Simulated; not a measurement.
Reaction (redistribution): `[NH]=[Nb]([NH2])([OH])[F]` + `CB(C)O` → `[CH3][Nb](=[NH])([NH2])[F]` + `CB(O)O`

Program: an electronic-structure code. Geometries: PBE0-D4/def2-TZVP. ΔE: electronic, gas phase. CBS: MP2 limit from def2 TZ/QZ plus the TZ coupled-cluster correction, frozen cores. This one scheme is used for every species. Functionals use def2-TZVPP. HSE06 is defined as in plane-wave codes. Elements past krypton have def2 core potentials. For Nb outer-core shells are correlated without core-valence functions, which leaves a few kJ/mol of doubt a bond. One conformer a species, not always the lowest.

Problem. Is it downhill or uphill in electronic energy at CCSD(T)/CBS, and by how much? (An estimate is asked.)

Solution. Computed: Uphill: ΔE = +24.6 kJ/mol.

Problem. What do these levels give: PBE0-D4, BHLYP-D4, r2SCANh, HSE06, BHLYP, CCSD(T)/def2-TZVPP? (An estimate is asked.)

Solution. The program gave: PBE0-D4 28.8, BHLYP-D4 27.4, r2SCANh 30.2, HSE06 28.4, BHLYP 28.0, CCSD(T)/def2-TZVPP 23.9 kJ/mol.

Largest T1 diagnostic among the species: 0.020, so the coupled-cluster value is less sure than usual.

Leaving LDA and LC-ωPBE aside and taking each functional with its dispersion term where it has one, the values, not all of them listed here, spread over 6.9 kJ/mol, from PBE-QIDH to ωB97X-V. From r2SCAN to r2SCAN0 (25 % exact exchange), in def2-TZVPP and without D4, ΔE moves by −3.6 kJ/mol.

Wall-clock times of runs on species here (9 to 11 atoms): LC-wPBE/def2-TZVPP single point, 2.8 s on 2 threads; PBE0-D4/def2-TZVP vibrational analysis (4 runs), 1.8 to 3.3 min each on 2 to 4 threads. The processor was Arm Neoverse V1 (where recorded). Some hosts were shared, so the times are rough. The program was a development build.
